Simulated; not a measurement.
Results of a calculation; reference values are marked as such.
All-electron atom: No89+ in [Ne] 3s2 3p1.

Code: a radial shooting solver on a logarithmic mesh with Libxc functionals. Model: scalar-relativistic Kohn-Sham, LB94 model potential, spin-polarised, spherical densities, finite nucleus; open shells are filled with parallel spins first (spin-orbit coupling, left out, can overturn this in heavy ions); Fermi nuclear charge, rms radius 5.9 fm (estimated from 0.836 A^(1/3) + 0.57 fm).

Energy parts (eV):
kinetic: 896641.60
electron-nucleus: -1606982.76
Hartree: 42582.58
(The LB94 potential has no energy functional, so no total or exchange-correlation energy is given.)

Orbitals (lengths in bohr, moments of r in powers of bohr):
| orbital | occ. | eigenvalue (eV) | <r^2> |
|---|---|---|---|
| 1s up | 1 | -159846.2 | 0.0001919 |
| 1s down | 1 | -159846.0 | 0.0001918 |
| 2s up | 1 | -38392.69 | 0.002773 |
| 2s down | 1 | -38390.44 | 0.002774 |
| 2p up | 3 | -32429.44 | 0.002617 |
| 2p down | 3 | -32425.97 | 0.002618 |
| 3s up | 1 | -15526.35 | 0.01601 |
| 3s down | 1 | -15518.01 | 0.01599 |
| 3p up | 1 | -13823.01 | 0.01722 |
| 3p down | 0 | -13813.84 | 0.01720 |

The highest occupied level is 3p up at -13823.0 eV. The density falls to 0.001 e/bohr^3 at r = 0.38 bohr.

The calculation behind this took 0.11 s (wall time) on one thread (processor not recorded).
